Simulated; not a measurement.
Values are calculated unless marked as measured or tabulated.
Ionisation of the neptunium ion Np41+, [Kr] 4d10 4f6, to Np42+, [Kr] 4d10 4f5, under several functionals. Scalar-relativistic Kohn-Sham, spin-polarised, spherical densities, point nucleus; open shells are filled with parallel spins first (spin-orbit coupling, left out, can overturn this in heavy ions); a radial shooting solver on a logarithmic mesh with Libxc functionals.

| functional | E(Np41+) (hartree) | Exc (hartree) | IE (eV) | -e(HOMO) (eV) | <r> HOMO (bohr) | IE error (eV) |
|---|---|---|---|---|---|---|
| PW91 | -27783.4306 | -416.5807 | 1927.2 | 1891.7 | 0.3052 | +17.2 |
| HCTH/407 | -27792.7075 | -426.2221 | 1934.5 | 1899.0 | 0.3044 | +24.5 |
| revPBE | -27782.1797 | -415.3624 | 1927.0 | 1891.4 | 0.3052 | +17.0 |
| RPBE | -27782.4103 | -415.5942 | 1927.0 | 1891.5 | 0.3052 | +17.0 |
| LDA (Slater exchange, Perdew-Wang correlation) | -27766.4345 | -399.7327 | 1927.1 | 1891.6 | 0.3051 | +17.1 |

NIST Atomic Spectra Database: 1910 eV (theoretical). Closest: revPBE. The Delta-SCF values span 7.58 eV, the total energies 26.27 hartree. The highest occupied level is 4f. Open shells are spherical and high-spin; term and fine-structure splittings are not resolved. Spin-orbit splitting is averaged out at the scalar-relativistic level.

Time and hardware: 10 timed runs behind this took 0.18 to 0.2 s of wall time each (median 0.19 s), on one thread (processor not recorded).
